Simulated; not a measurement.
All-electron calculation, scalar-relativistic Kohn-Sham, LDA (Slater exchange, VWN5 correlation), spin-polarised, spherical densities, finite nucleus; open shells are filled with parallel spins first (spin-orbit coupling, left out, can overturn this in heavy ions); Fermi nuclear charge, rms radius of each element as measured or else 0.836 A^(1/3) + 0.57 fm. Program: a radial shooting solver on a logarithmic mesh with Libxc functionals. Response by self-consistent Sternheimer equations with the Hartree and adiabatic LDA kernel, the relativistic mass of each level held fixed and spin-orbit coupling left out. For heavy and open-shell atoms this level of theory can miss by tens of per cent. Estimate the static dipole polarisabilities of Tb2+ ([Xe] 4f9) and Tb6+ ([Kr] 4d10 4f8 5s2 5p3) and the C6 coefficients of the three pairs.

Answer. alpha = 9.801 and 2.999 bohr^3; C6 = 48.65 (Tb2+-Tb2+), 23.07 (Tb2+-Tb6+), 11.52 (Tb6+-Tb6+) hartree bohr^6.

Timing: two timed runs behind this took 1.1 s of wall time each, on one thread (processor not recorded).
